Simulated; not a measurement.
Results of a calculation; reference values are marked as such.
Ni+, configuration [Ne] 3s2 3p4 3d9 4s2 (not the ground configuration).

Code: a radial shooting solver on a logarithmic mesh with Libxc functionals. Model: non-relativistic Kohn-Sham, TASK exchange with Perdew-Wang LDA correlation, spin-polarised, spherical densities, point nucleus; open shells are filled with parallel spins first; meta-GGA in the generalised Kohn-Sham scheme.

Energy parts (hartree):
part                       energy
total                 -1502.25714
kinetic                1500.60577
electron-nucleus      -3569.94701
Hartree                 628.39191
exchange-correlation    -61.30781

Orbitals (lengths in bohr, moments of r in powers of bohr; r(max) is where P^2 peaks):
orbital,occ.,eigenvalue (hartree),<1/r>,r(max),<r^2>
1s up,1,-300.5201,27.48,0.03616,0.004044
1s down,1,-300.4603,27.49,0.03615,0.004043
2s up,1,-36.63449,5.960,0.2075,0.07288
2s down,1,-36.55061,5.964,0.2076,0.07268
2p up,3,-32.09027,5.913,0.1658,0.05759
2p down,3,-31.99037,5.914,0.1659,0.05747
3s up,1,-4.92369,1.908,0.6458,0.6377
3s down,1,-4.72616,1.887,0.6485,0.6494
3p up,3,-3.49318,1.788,0.6467,0.6960
3p down,1,-3.28849,1.764,0.6507,0.7167
3d up,5,-1.06941,1.481,0.6157,0.9884
3d down,4,-0.87996,1.426,0.6255,1.135
4s up,1,-0.57828,0.5529,2.039,6.473
4s down,1,-0.57191,0.5389,2.074,6.664

The highest occupied level is 4s down at -15.563 eV. The electron density at the nucleus is 1.494e+04 e/bohr^3. The density falls to 0.001 e/bohr^3 at r = 3.91 bohr. Summed over all electrons, <r^2> = 27.21 bohr^2, which gives a Langevin (diamagnetic) susceptibility term of -21.5 x 10^-6 cm^3/mol. Virial ratio -V/T = 2.00110.

The run behind this took 0.12 s of wall time on one thread (processor not recorded).
